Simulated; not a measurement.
Ds I, 110 electrons, occupied as [Rn] 5f14 6d9 7s0.5 7p0.5 (fractional occupations, a model configuration). All-electron calculation, scalar-relativistic Kohn-Sham, PBEsol, spin-polarised, spherical densities, point nucleus; open shells are filled with parallel spins first (spin-orbit coupling, left out, can overturn this in heavy ions). Program: a radial shooting solver on a logarithmic mesh with Libxc functionals.

X-ray form factor f0, the Fourier transform of the density (f0(0) = 110):

sin(theta)/lambda (1/angstrom),f0 (electrons)
0.05,108.493
0.1,104.709
0.15,99.767
0.2,94.437
0.25,89.163
0.3,84.158
0.4,75.193
0.5,67.593
0.6,61.164
0.8,51.046
1,43.626
1.25,36.914
1.5,31.889
2,24.088

The run behind this took 0.44 s (wall time) on one thread (processor not recorded).
